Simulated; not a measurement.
Reaction (ligand exchange at a Zn–N bond): `[CH3][Zn][N](C)C` + `FC(F)(F)[SeH]` → `[CH3][Zn][Se]C(F)(F)F` + `CNC`

Gas-phase electronic energies from the program, PBE0-D4/def2-TZVP geometries. CCSD(T)/CBS adds triple-zeta CCSD(T) − MP2 to the extrapolated MP2 energy (def2 sets, frozen cores). DFT in def2-TZVPP. For Se outer-core shells are correlated without core-valence functions, which leaves a few kJ/mol of doubt a bond. Scalar relativity is left out up to krypton. Each species was taken in one conformer, which may not be the lowest.

`[CH3][Zn][N](C)C`:

Cartesian coordinates in Å:
```
C 0.480 0.608 2.918
Zn 0.174 0.219 1.056
N -0.116 -0.145 -0.702
C -1.278 -0.826 -1.200
C 0.795 0.210 -1.754
H 0.821 1.637 3.049
H 1.233 -0.060 3.341
H -0.443 0.484 3.491
H -1.019 -1.762 -1.723
H -1.965 -1.089 -0.391
H -1.844 -0.209 -1.919
H 1.158 -0.674 -2.304
H 0.329 0.877 -2.499
H 1.675 0.730 -1.362
```

`FC(F)(F)[SeH]`:

```xyz
6

F     0.527    0.005    1.634
C     0.355   -0.084    0.316
F     0.589   -1.342   -0.050
F     1.273    0.676   -0.276
Se   -1.473    0.488   -0.095
H    -1.271    0.257   -1.530
```

`[CH3][Zn][Se]C(F)(F)F`:

Cartesian coordinates in Å:
```
C 1.932 0.962 -1.146
Zn 0.858 0.286 0.314
Se -0.376 -0.514 2.111
C -1.918 -0.924 0.976
F -2.911 -0.051 1.142
F -2.405 -2.132 1.241
F -1.601 -0.903 -0.338
H 1.776 2.035 -1.269
H 2.992 0.782 -0.956
H 1.655 0.459 -2.075
```

`CNC`:

```xyz
10

C    -1.031    0.616   -0.134
N     0.205    0.369    0.571
C     0.901   -0.801    0.087
H    -1.489    1.539    0.227
H    -1.733   -0.200    0.065
H    -0.917    0.691   -1.229
H     0.807    1.179    0.501
H     0.303   -1.693    0.299
H     1.853   -0.912    0.610
H     1.100   -0.788   -0.998
```

| level | ΔE (kJ/mol) |
| --- | --- |
| r2SCANh-D4 | -114.8 |
| LC-ωPBE | -111.1 |
| RPA@PBE/def2-TZVPP | -98.9 |
| CCSD/def2-SVP | -114.7 |

Q: What does CCSD(T)/CBS give? (Best estimate.)

A: Computed: -116.2 kJ/mol. The listed levels differ from it by 1.4, 5.1, 17.3, 1.5 kJ/mol.

Largest T1 diagnostic among the species: 0.014.

At CCSD(T), def2-SVP lies +3.8 kJ/mol from the extrapolated value and def2-TZVPP +8.9 kJ/mol. From BLYP to BHLYP (50 % exact exchange), in def2-TZVPP and without D4, ΔE moves by −18.0 kJ/mol. In def2-TZVPP, CCSD(T) changes the Hartree–Fock value by +31.0 kJ/mol (the triples alone add +3.5 kJ/mol) and MP2 by +33.3 kJ/mol.

Wall times of runs on species here (6 to 14 atoms): CCSD(T)/def2-SVP single point (2 runs), 1.4 to 4 s each on 2 to 4 threads; PBE0-D4/def2-TZVPP single point (4 runs), 1.8 to 14 s each on 2 to 4 threads; r2SCANh-D4/def2-TZVPP single point (4 runs), 2.7 to 19 s each on 2 to 4 threads; PBE0-D4/def2-TZVP relaxation (4 runs), 12 s to 3.2 min each on 2 to 4 threads, plus one NVIDIA H100 GPU for 2 of the runs; CCSD(T)/def2-TZVPP single point (2 runs), 26 to 71 s each on 2 to 4 threads; PBE0-D4/def2-TZVP vibrational analysis (4 runs), 55 s to 3.2 min each on 2 to 4 threads, plus one NVIDIA H100 GPU for 2 of the runs. The processor was Arm Neoverse V2 (where recorded). Some hosts and some GPUs were shared, so the times are rough. The program was a development build.
